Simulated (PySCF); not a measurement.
# SMILES Oc1ccc(C(F)(F)F)cc1, C$_{7}$H$_{5}$F$_{3}$O

Cartesian coordinates in Å; atom numbers follow the order of the lines, from 1:
```xyz
16

O    -3.122    0.440   -0.514
C    -1.810    0.248   -0.292
C    -0.971    1.368   -0.325
C     0.391    1.221   -0.103
C     0.935   -0.039    0.157
C     2.411   -0.216    0.351
F     3.019    0.935    0.655
F     3.004   -0.693   -0.752
F     2.677   -1.086    1.333
C     0.098   -1.155    0.196
C    -1.266   -1.015   -0.028
H    -3.585   -0.403   -0.464
H    -1.411    2.346   -0.527
H     1.042    2.096   -0.126
H     0.515   -2.141    0.409
H    -1.918   -1.892    0.006
```

Method used: quadratic response CAM-B3LYP/aug-cc-pVDZ first hyperpolarisability, Taylor convention, gas phase in PySCF 2.14.0. Geometry: PBE0-D3(BJ)/def2-SVP.

Task: Give the tensor of the second harmonic β(−2ω;ω,ω) at 1907 nm in the axes of these coordinates.

Result: In au, Taylor convention; rows are the first index (the induced dipole):
|  | xx | yy | zz | xy | xz | yz |
| --- | --- | --- | --- | --- | --- | --- |
| x | -168.4 | +50.9 | +9.2 | +36.7 | -33.7 | +1.0 |
| y | +36.4 | -4.4 | -5.4 | +49.8 | +1.2 | +10.3 |
| z | -33.7 | +10.5 | +1.3 | +1.2 | +9.4 | -5.4 |

Norm of βᵢ = ⅓ Σⱼ (βᵢⱼⱼ + βⱼᵢⱼ + βⱼⱼᵢ): 114.3 au, hyper-Rayleigh value 72.0 au.

Run time: the PySCF run behind this (16 atoms in its input) took 1.7 min of wall time on one thread of Arm Neoverse V1, with a peak memory of 1.3 GiB. The host was shared, so the time is rough.
